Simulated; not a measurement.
The same ligand exchange along the group B, Al, In.

Computed with an electronic-structure code on PBE0-D4/def2-TZVP structures; ΔE is electronic, products minus reactants. CCSD(T)/CBS is the MP2 limit (def2-TZVPP, def2-QZVPP) plus CCSD(T) − MP2 in def2-TZVPP, frozen cores. Elements past krypton have def2 core potentials. For Br, In outer-core shells are correlated without core-valence functions, which leaves a few kJ/mol of doubt a bond. Scalar relativity is left out up to krypton. One conformer a species, not always the lowest.

Q: Order these by ΔE at CCSD(T)/CBS, lowest first. (Estimate.)
A. `CB(Cl)Br` + CH₃NH₂ → `CNB(C)Cl` + HBr
B. `[CH3][Al]([Cl])[Br]` + CH₃NH₂ → `C[NH][Al]([CH3])[Cl]` + HBr
C. `[CH3][In]([Cl])[Br]` + CH₃NH₂ → `C[NH][In]([CH3])[Cl]` + HBr

A: A (-60.6 kJ/mol), B (+71.1 kJ/mol), C (+123.9 kJ/mol).

Largest T1 diagnostic: 0.013, for `C[NH][In]([CH3])[Cl]`.

Wall-clock times of runs on species here: PBE0-D4/def2-TZVP vibrational analysis (7 runs), 3.5 s to 3.6 min each. They ran on 2 to 4 threads of various AMD EPYC and Arm Neoverse processors (where recorded). Some shared hosts; development build.
